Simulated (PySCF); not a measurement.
## Electric field gradients and quadrupole coupling constants

Compound: (NaMe)2 ring, C₂H₆Na₂.
Z-matrix (Å and degrees, PBE0-D3(BJ)/def2-SVP geometry), rows numbered from 1:
```
Na
C   1  2.4665
Na  2  2.4710  1   65.20
C   1  2.4677  2  114.87  3    -1.39
H   2  1.1106  1  105.96  3   110.19
H   2  1.1123  1   88.98  3  -145.37
H   2  1.1128  1  144.99  3   -35.95
H   4  1.1124  1  140.65  2    51.86
H   4  1.1125  1   86.53  2   156.30
H   4  1.1104  1  111.29  2  -100.28
```

Field gradients from the PBE0/pcSseg-1 density (PySCF, non-relativistic), principal values in atomic units, ordered |Vxx| ≤ |Vyy| ≤ |Vzz|:

```tsv
atom	Vxx	Vyy	Vzz
Na1	0.0738	0.2486	-0.3224
Na3	0.0748	0.2510	-0.3258
```

Problem. Find the asymmetry η = (Vxx − Vyy)/Vzz and the couplings χ = eQV/h (234.96 MHz × Q in barn × V in au), with Q(23Na) = 0.104 b.

Solution. 
```tsv
atom	environment	nucleus	η	χzz (MHz)	χxx (MHz)	χyy (MHz)
Na1	sodium bonded to 2 C	23Na	0.54	-7.88	1.80	6.07
Na3	sodium bonded to 2 C	23Na	0.54	-7.96	1.83	6.13
```

The tensor is traceless: Vxx + Vyy + Vzz = 0.

Problem. What is Vzz at Na3 in SI units (1 au = 9.71736 × 10²¹ V/m²)?

Solution. -0.3258 au = -3.166 × 10²¹ V/m².

Problem. What couplings would deuterons (Q(2H) = 0.00286 b) have in place of the hydrogens, at this geometry?

Solution. 
```json
{"atom": "H5", "bonded to": "C2", "bond length (Å)": "1.111", "Vzz (au)": "0.3014", "η": "0.10", "χzz (kHz)": "203"}
{"atom": "H6", "bonded to": "C2", "bond length (Å)": "1.112", "Vzz (au)": "0.2996", "η": "0.08", "χzz (kHz)": "201"}
{"atom": "H7", "bonded to": "C2", "bond length (Å)": "1.113", "Vzz (au)": "0.2992", "η": "0.07", "χzz (kHz)": "201"}
{"atom": "H8", "bonded to": "C4", "bond length (Å)": "1.112", "Vzz (au)": "0.2996", "η": "0.08", "χzz (kHz)": "201"}
{"atom": "H9", "bonded to": "C4", "bond length (Å)": "1.113", "Vzz (au)": "0.2995", "η": "0.08", "χzz (kHz)": "201"}
{"atom": "H10", "bonded to": "C4", "bond length (Å)": "1.110", "Vzz (au)": "0.3017", "η": "0.10", "χzz (kHz)": "203"}
```

Geometry: PBE0-D3(BJ)/def2-SVP; no solvent, vibrations or thermal averaging. These gradients aren't converged with respect to the basis.

Time and hardware: the PBE0/pcSseg-1 NMR shielding run behind this (10 atoms in its input) needed 6 s of wall time on one thread (processor not recorded).
